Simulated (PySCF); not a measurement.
C4H5BO2. Atoms are numbered in the order given.

```xyz
12

C      2.7599     0.3461    -0.6652
C      1.6450    -0.0724    -0.3899
B      0.2287    -0.5656    -0.0867
O     -0.1124    -1.8786    -0.1020
C     -0.9089     0.4678     0.3609
C     -2.0407     0.8897    -0.5357
O     -0.8011     0.8589     1.5148
H      3.7417     0.7176    -0.9007
H      0.6429    -2.4617    -0.2628
H     -2.7001     1.6018    -0.0184
H     -1.6386     1.3414    -1.4589
H     -2.6132    -0.0006    -0.8480
```
Charge 0, spin multiplicity 1.

The structure is a stationary point at r2SCAN-D4/def2-SVP. The structure was generated by enumeration, and PubChem lists no compound with its InChIKey, so it may never have been made. The values are those of a single conformer.

All values below come from ωB97X/def2-TZVP (PySCF).

ESP charges are fitted to the potential on shells at 1.4 to 2.0 van der Waals radii. Atomic charges (e):

```csv
atom,Mulliken,ESP fit,meta-Löwdin
C1,-0.23,-0.26,-0.14
C2,-0.19,-0.30,-0.15
B3,0.31,0.47,0.30
O4,-0.38,-0.67,-0.48
C5,0.21,0.62,0.31
C6,-0.35,-0.67,-0.37
O7,-0.33,-0.50,-0.41
H8,0.22,0.30,0.18
H9,0.34,0.47,0.36
H10,0.13,0.19,0.13
H11,0.13,0.17,0.13
H12,0.14,0.18,0.13
```

Computed Mayer and Wiberg (Löwdin basis) orders of the bonds:
| bond | Mayer | Wiberg |
|---|---|---|
| C1–C2 | 2.96 | 2.88 |
| C2–B3 | 1.02 | 1.20 |
| B3–O4 | 1.41 | 2.01 |
| B3–C5 | 0.92 | 1.02 |
| C5–C6 | 0.92 | 1.27 |
| C5–O7 | 1.96 | 2.58 |
| C1–H8 | 0.91 | 0.91 |
| O4–H9 | 0.86 | 0.93 |
| C6–H10 | 0.97 | 0.89 |
| C6–H11 | 0.95 | 0.88 |
| C6–H12 | 0.95 | 0.88 |
